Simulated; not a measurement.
Values are calculated unless marked as measured or tabulated.
Species: Ar V. Configuration: [Ne] 3s2 3p1 4p1 (not the ground configuration).

Level of theory: non-relativistic Kohn-Sham, exchange-only PBE, spin-unpolarised, spherical densities, point nucleus (a radial shooting solver on a logarithmic mesh with Libxc functionals).

Energy parts (eV):
part                  energy
total             -14150.163
kinetic            14150.163
electron-nucleus  -32674.237
Hartree             5131.509
exchange            -757.597

Orbitals (lengths in bohr, moments of r in powers of bohr; r(max) is where P^2 peaks):
orbital  occ.  eigenvalue (eV)   r(max)
1s          2        -3188.548  0.05653
2s          2        -371.7286   0.3399
2p          6        -307.3654   0.2805
3s          2         -87.0541    1.102
3p          1         -71.0119    1.143
3d          0         -47.7021    1.153
4s          0         -33.7878    2.634
4p          1         -28.8881    2.859

The highest occupied level is 4p at -28.888 eV. The configuration is held as typed, so some empty levels lie below it. Virial ratio -V/T = 2.00000. The electron density at the nucleus is 3861 e/bohr^3. The density falls to 0.001 e/bohr^3 at r = 4.05 bohr. Summed over all electrons, <r^2> = 17.05 bohr^2, which gives a Langevin (diamagnetic) susceptibility term of -13.5 x 10^-6 cm^3/mol.

The calculation behind this took 0.07 s of wall time on one thread (processor not recorded).
